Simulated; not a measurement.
The numbers below are computed, except where a source is named.
Db2+, 103 electrons, occupied as [Rn] 5f14 6d2 7s1 (the NIST ground configuration). Level of theory: scalar-relativistic Kohn-Sham, SCAN, spin-polarised, spherical densities, finite nucleus; open shells are filled with parallel spins first (spin-orbit coupling, left out, can overturn this in heavy ions); meta-GGA in the generalised Kohn-Sham scheme; Fermi nuclear charge, rms radius 5.96 fm (estimated from 0.836 A^(1/3) + 0.57 fm) (a radial shooting solver on a logarithmic mesh with Libxc functionals).

Local quantities along the radius. ELF = 1/(1 + alpha^2) is the electron localisation function; alpha = (tau - tau_W)/tau_unif compares the Pauli kinetic energy density with that of the uniform gas (summed over spins); 4 pi r^2 rho is in e/bohr. tau is taken from the large components.

r (bohr)     ELF    alpha  4 pi r^2 rho
0.0005565  1.000  0.01338         23.42
0.0007603  1.000  0.01586         33.83
0.001039   1.000  0.01944         47.92
0.001419   0.999  0.02487         66.23
0.001939   0.999  0.03359         88.64
0.002648   0.998  0.04872         113.7
0.003618   0.994  0.07738         137.8
0.004943   0.981   0.1376         155.2
0.006753   0.928   0.2777         159.7
0.009226   0.728   0.6116         150.2
0.0126     0.411    1.196         137.7
0.01722    0.353    1.353         144.3
0.02352    0.585   0.8423         180.1
0.03214    0.750   0.5774         213.8
0.0439     0.620   0.7824         199.6
0.05998    0.351    1.359         170.4
0.08194    0.553   0.8999         196.8
0.1119     0.685   0.6782         204.6
0.1529     0.358    1.340         146.9
0.2089     0.549   0.9068         154.8
0.2854     0.687   0.6752         140.1
0.3868     0.311    1.488         71.19
0.5285     0.560   0.8864         61.71
0.722      0.591   0.8315         49.40
0.9863     0.459    1.086         27.27
1.347      0.508   0.9837         13.96
1.841      0.407    1.207         5.497
2.515      0.357    1.343         1.850
3.436      0.356    1.346        0.5318
4.694      0.094    3.101       0.07206
6.412      0.002    20.81      0.002812

On this mesh the ELF has minima near r = 0.015, 0.060, 0.18, 0.39 bohr, which separate the shells, and maxima near 0.032 (0.75), 0.11 (0.68), 0.24 (0.69), 0.62 (0.65), 1.3 (0.51), 3.0 (0.38).

Time and hardware: the calculation behind this took 0.35 s of wall time on one thread (processor not recorded).
